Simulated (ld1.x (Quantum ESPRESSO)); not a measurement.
Plane-wave convergence, ultrasoft potential for magnesium (Mg)

- Element: Mg
- Generator: ld1.x (Quantum ESPRESSO) 7.5
- Type: ultrasoft
- Functional: BLYP
- Relativity: scalar-relativistic
- Frozen core: [He] 2s2
- Valence charge: 8
- Reference configuration: 2p6 3s1.75 3p0.25
- Partial waves: 3s (bound): rcut 1.95, rcutus 2.70 bohr; 3s channel at 3.65 Ry: rcut 1.95, rcutus 2.70 bohr; 2p (bound): rcut 1.05, rcutus 1.45 bohr; 3p (bound): rcut 1.05, rcutus 1.45 bohr; 3d channel at 0.05 Ry: rcut 1.90, rcutus 2.25 bohr; 3d channel at 1.6 Ry: rcut 1.90, rcutus 2.25 bohr
- Local potential: all-electron potential smoothed inside 2.10 bohr (lloc = -2)
- Core correction: none
- Augmentation charge: PSQ, radius 0.90 bohr

The pseudo-atom Hamiltonian at the reference potential is diagonalised in spherical Bessel functions j_l(qr) that vanish at 20 bohr, with q² up to the cutoff. All-electron valence levels (Ry): 3s -0.3571, 2p -3.4607, 3p -0.1032.

Question: How do the lowest levels (Ry) of each channel move with the cutoff, and are there ghosts?

Answer:

```csv
cutoff (Ry),s #1,p #1,p #2,p #3,d #1,f #1,f #2,Σ f·Δε (mRy)
8,-0.3570,-2.6479,-0.0525,0.0455,0.0383,0.0907,0.2169,4889.3
12,-0.3571,-3.1382,-0.0633,0.0407,0.0383,0.0907,0.2169,1944.8
21,-0.3571,-3.4134,-0.0719,0.0375,0.0383,0.0907,0.2169,291.2
30,-0.3571,-3.4547,-0.0764,0.0360,0.0383,0.0907,0.2169,42.6
40,-0.3571,-3.4600,-0.0824,0.0341,0.0383,0.0907,0.2169,9.4
50,-0.3571,-3.4602,-0.0942,0.0307,0.0383,0.0907,0.2169,4.9
70,-0.3571,-3.4606,-0.1027,0.0286,0.0383,0.0907,0.2169,0.5
90,-0.3571,-3.4606,-0.1029,0.0285,0.0383,0.0907,0.2169,0.4
400,-0.3571,-3.4607,-0.1031,0.0285,0.0383,0.0907,0.2169,0.0
```

Result: no extra level below or beside the all-electron valence levels (s, p, d, f tested); 10 mRy is reached at 40 Ry and 1 mRy at 70 Ry.

Test run stopped at test 2 of 7 (negative rho), 1 before it not solved.

Run time: the calculation behind this took 1 s of wall time on one thread (processor not recorded).
